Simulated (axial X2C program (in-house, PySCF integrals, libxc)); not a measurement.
## Curves of BkBr⁺ from open-shell CI on f8 s1

Computed with an axial X2C code built on PySCF integrals: two-component X2C with atomic mean-field Coulomb and Gaunt terms, basis Bk dyall-v3z, Br dyall-v3z (cores contracted in-house). Orbitals come from Hartree–Fock averaged over the configuration Bk f8 s1; CI then distributes these electrons over the f, s shells of Bk.

Scan along the bond; masses Bk 247.070 u, Br 78.918 u. Energies in cm⁻¹ from the lowest point; levels are followed by energy order within each Ω. Lowest level at 2.579 Å: 100% f8 s1.

| R (Å) | (1)Ω=13/2 | (1)Ω=11/2 | (1)Ω=9/2 | (1)Ω=7/2 | (1)Ω=5/2 | (1)Ω=3/2 | (1)Ω=1/2 | (2)Ω=11/2 | (2)Ω=9/2 |
| --- | --- | --- | --- | --- | --- | --- | --- | --- | --- |
| 2.398 | 2513 | 2667 | 2887 | 3143 | 3403 | 3625 | 3758 | 5907 | 6249 |
| 2.489 | 591 | 786 | 1028 | 1294 | 1557 | 1777 | 1907 | 3996 | 4337 |
| 2.579 | 0 | 219 | 472 | 741 | 1000 | 1214 | 1339 | 3400 | 3736 |
| 2.682 | 468 | 701 | 958 | 1223 | 1474 | 1678 | 1796 | 3848 | 4177 |
| 2.785 | 1785 | 2022 | 2276 | 2533 | 2772 | 2964 | 3074 | 5138 | 5457 |
| 2.901 | 3935 | 4168 | 4414 | 4658 | 4882 | 5060 | 5159 | 7252 | 7557 |
| 3.043 | 7134 | 7357 | 7588 | 7815 | 8019 | 8178 | 8266 | 10405 | 10692 |

Q: Fit the curves (1)Ω=13/2, (1)Ω=11/2, (1)Ω=9/2, (1)Ω=7/2, (1)Ω=5/2, (1)Ω=3/2, (1)Ω=1/2, (2)Ω=11/2, (2)Ω=9/2 near their minima.

A: From the open-shell CI curves, Te from the lowest:

```tsv
level	Te (cm⁻¹)	Re (Å)	ωe (cm⁻¹)
(1)Ω=13/2	0	2.585	252.7
(1)Ω=11/2	220	2.584	251.9
(1)Ω=9/2	473	2.583	251.2
(1)Ω=7/2	742	2.583	250.5
(1)Ω=5/2	1001	2.584	249.7
(1)Ω=3/2	1215	2.585	249.0
(1)Ω=1/2	1339	2.585	248.5
(2)Ω=11/2	3399	2.587	250.7
(2)Ω=9/2	3734	2.587	250.1
```

Without dynamic correlation distances can be off by several hundredths of an Å (long for ionic bonds, short for multiple bonds) and the wavenumbers are rough.

The 9 lowest curves are shown; the next is (2)Ω=7/2, from 3960 cm⁻¹.

Dynamic correlation is missing, so gaps between terms are too wide and other configurations may lie lower; the lowest level listed is that of this model, not necessarily the ground state. At most 4 roots were kept for each Ω > 0 (twice that for Ω = 0) within 2.2 eV of the lowest, so higher up levels can be missing between those listed; levels with Ω > 0 are doubly degenerate and listed once, Ω = 0 levels singly.

Run times: 9 timed runs behind this (inputs of 2 atoms) took 3.9 to 67 s of wall time each (median 5.3 s), on one thread of Arm Neoverse V1. The hosts were shared, so the times are rough.
